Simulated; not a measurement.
`[NH2][ZnH]` + CH₃NH₂ → `C[NH][ZnH]` + NH₃  (ligand exchange at a Zn–N bond)

Gas-phase electronic energies from the program, PBE0-D4/def2-TZVP geometries. CBS: MP2 limit from def2 TZ/QZ plus the TZ coupled-cluster correction, frozen cores. This one scheme is used for every species. Functionals use def2-TZVPP. Scalar relativity is left out up to krypton.

```tsv
level	ΔE (kJ/mol)
r2SCAN	5.3
CCSD(T)/def2-SVP	0.2
HF/CBS(def2)	10.5
CCSD/CBS(def2)	6.6
```

Task: What does CCSD(T)/CBS give? (Estimate.)

Result: the program gave: +5.6 kJ/mol. The listed levels differ from it by -0.3, -5.4, 4.9, 1.0 kJ/mol.

Largest T1 diagnostic among the species: 0.016.

In def2-TZVPP, CCSD(T) changes the Hartree–Fock value by −5.6 kJ/mol (the triples alone add −1.0 kJ/mol) and MP2 by −6.2 kJ/mol. At CCSD(T), def2-SVP lies −5.4 kJ/mol from the extrapolated value and def2-TZVPP −0.9 kJ/mol. Leaving LDA and LC-ωPBE aside and taking each functional with its dispersion term where it has one, the values, not all of them listed here, spread over 3.4 kJ/mol, from revPBE-D4 to ωB97M-V.

Wall times of runs on species here (4 to 8 atoms): CCSD(T)/def2-SVP single point (2 runs), 0.51 to 0.6 s each; PBE0-D4/def2-TZVP vibrational analysis (4 runs), 7.5 to 59 s each. They ran on 2 threads of AMD EPYC 7R13 or Intel Xeon Platinum 8581C (where recorded). Some hosts were shared, so the times are rough. The program was a development build.
